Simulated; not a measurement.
Reactions of `O=C([SiH3])OCO`.

Program: an electronic-structure code. Geometries: PBE0-D4/def2-TZVP. ΔE: electronic, gas phase. CBS: MP2 limit from def2 TZ/QZ plus the TZ coupled-cluster correction, frozen cores. This one scheme is used for every species. Functionals use def2-TZVPP. For Ge, Se outer-core shells are correlated without core-valence functions, which leaves a few kJ/mol of doubt a bond. Scalar relativity is left out up to krypton. Each species was taken in one conformer, which may not be the lowest.

| reaction | ωB97M-V (kJ/mol) | PBE0-D4 (kJ/mol) | B2PLYP (kJ/mol) | PBE-D4 (kJ/mol) | CCSD(T)/CBS(def2) (kJ/mol) |
| --- | --- | --- | --- | --- | --- |
| `O=C([SiH3])OCO` + `C[S][GeH3]` → `C[S][GeH2][SiH3]` + `O=COCO` | -32 | -42 | -32 | -40 | -35 |
| `O=C([SiH3])OCO` + `NC(Cl)=[Se]` → `[SiH3]NC(Cl)=[Se]` + `O=COCO` | -60 | -57 | -61 | -52 | -64 |
| `O=C([SiH3])OCO` + `SS` → `[SiH3]SS` + `O=COCO` | -70 | -74 | -70 | -70 | -72 |
| `O=C([SiH3])OCO` + `[OH][GeH2][SH]` → `[SiH3][O][GeH2][SH]` + `O=COCO` | -114 | -108 | -116 | -98 | -116 |
| `O=C([SiH3])OCO` + `SC1CO1` → `[SiH3]C1(S)CO1` + `O=COCO` | -5 | -6 | -3 | -4 | -7 |
| `O=C([SiH3])OCO` + `CC=N` → `C/C=N\[SiH3]` + `O=COCO` | -45 | -45 | -47 | -40 | -44 |

Largest T1 diagnostic: 0.016, for `NC(Cl)=[Se]`.

Wall times of runs on species here (4 to 12 atoms): PBE-D4/def2-TZVPP single point (14 runs), 0.65 to 5 s each; CCSD(T)/def2-TZVPP single point (14 runs), 2.1 s to 6.9 min each. They ran on 2 to 4 threads of various AMD EPYC, Arm Neoverse and Intel Xeon processors (where recorded). Some hosts were shared, so the times are rough. The program was a development build.
